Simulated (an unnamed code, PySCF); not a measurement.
C-H bond dissociation enthalpy, 298 K: 6 cases among organics with oxygen, in kcal/mol. Structures are relaxed separately at B3LYP-D3(BJ)/def2-TZVP in the unnamed code, one conformer each, not searched for the lowest. Correlated levels leave the core frozen unless marked. Open shells are spin-unrestricted. No spin-orbit coupling. Non-relativistic. Rows marked 298 K are enthalpies with B3LYP-D3(BJ) harmonic zero-point and thermal terms from PySCF. The column to compare with is coupled cluster with the unnamed code, a level with limits of its own, on species with small T1 and stable references: RI-MP2/CBS(cc-pVTZ,cc-pVQZ)+[CCSD(T)-MP2]/cc-pVTZ. CBS(X,Y): correlation extrapolated as X^-3; Hartree-Fock from the larger set. The bracket is a focal-point correction in the basis named.

The cases are all of a share (6 cases) of this class's members that had been run, up to Cl and in the lowest spin state found, with this coupled-cluster level, T1 under 0.025 (0.045 for open shells), stable and nearly pure references and no caution of the program. Left out: atoms, ions and triplets as subjects, saddle points, species that the lists mark as multireference, runs with a caution of the program, species without sound frequencies from PySCF. The levels beside PBE were drawn at random too.

```tsv
species	coupled cluster
OCO, to O[CH]O + H atom	97.8
COC=O [methyl formate], to CO[C]=O + H atom	100.3
COC=O [methyl formate], to [CH2]OC=O + H atom	100.7
CCC(=O)O, to C[CH]C(=O)O + H atom	94.7
CCC(=O)O, to [CH2]CC(=O)O + H atom	102.5
CC(=O)O, to [CH2]C(=O)O + H atom	99.6
```

Q: How does PBE/def2-TZVPD (unnamed code) fare on this set: sign, size and spread of its differences?

A: PBE lies above in 0 of 6 cases and within 1 kcal/mol in 0; its mean signed difference is -6.48, the median -6.60, the mean absolute difference 6.48, and the range -7.8 to -4.9 kcal/mol.
| species | difference of PBE/def2-TZVPD (unnamed code) |
|---|---|
| OCO, to O[CH]O + H atom | -7.4 |
| COC=O [methyl formate], to CO[C]=O + H atom | -6.3 |
| COC=O [methyl formate], to [CH2]OC=O + H atom | -6.9 |
| CCC(=O)O, to C[CH]C(=O)O + H atom | -7.8 |
| CCC(=O)O, to [CH2]CC(=O)O + H atom | -4.9 |
| CC(=O)O, to [CH2]C(=O)O + H atom | -5.6 |
